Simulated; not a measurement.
One start relaxed at several levels (unnamed code in 6-31G; correlated levels with the program's default frozen cores; the program runs unrestricted): [BFH]+, multiplicity 3.

```xyz
3

B     -0.0021    -0.0198    -0.0284
F      1.1766     0.0150    -0.0014
H     -1.1745     0.0047     0.0298
```
Charge +1, spin multiplicity 3.

FCI started from a stationary point reached with frozen-core CCSD(T)/6-31G. Bonds are judged by distance (1.2 times the sum of covalent radii, 1.32 for bridging hydrogen, 1.5 where pieces are held stiffly; atoms across a flat four-ring of two O, N, S or halogen bridges, and doubly bridged s-block atoms, are not joined).

The multiplicity alone is fixed; the levels may sit in different spatial states.

| level | first stationary point | lowering from it (kcal/mol) | final structure | point group | B–F bonds (Å) | lowest mode (cm⁻¹) | rough cost (core-s, shared machine) |
|---|---|---|---|---|---|---|---|
| HF | minimum of the loosely bound pieces | 0.0 | complex of BF + H (closest contact B···H 2.9 Å, total charge +1) | Cs | 1.252 | 118 | 5 |
| PBE | minimum | 0.0 | complex of BF + H (closest contact B···H 2.3 Å, total charge +1) | Cs | 1.287 | 285 | 10 |
| MP2 | minimum of the loosely bound pieces | 0.0 | complex of BF + H (closest contact B···H 3.0 Å, total charge +1) | Cs | 1.272 | 98 | 8 |
| CCSD(T) | minimum of the loosely bound pieces | 0.0 | complex of BF + H (closest contact B···H 3.0 Å, total charge +1) | Cs | 1.277 | 103 | 20 |
| FCI | minimum of the loosely bound pieces | 0.0 | complex of BF + H (closest contact B···H 3.0 Å, total charge +1) | Cs | 1.278 | 103 | 5000 (from a pre-relaxed start) |

Which piece holds the charge and spin is not read from the run.
HF: At this level the state lies 100.2 kcal/mol above the end found at multiplicity 1.
HF: At the end point <S²> = 2.01.
HF, MP2, CCSD(T), FCI: Distances between the pieces and their soft modes are only loosely converged.
PBE: At this level the state lies 115.0 kcal/mol above the end found at multiplicity 1.
PBE: At the end point <S²> = 2.00.
MP2: At this level the state lies 109.3 kcal/mol above the end found at multiplicity 1.
MP2, CCSD(T): At the end point <S²> of the reference = 2.01.
CCSD(T), FCI: At this level the state lies 111.8 kcal/mol above the end found at multiplicity 1.
FCI: Full CI is exact only within this basis and frozen core, and gives the lowest state of the symmetry of its starting determinant.
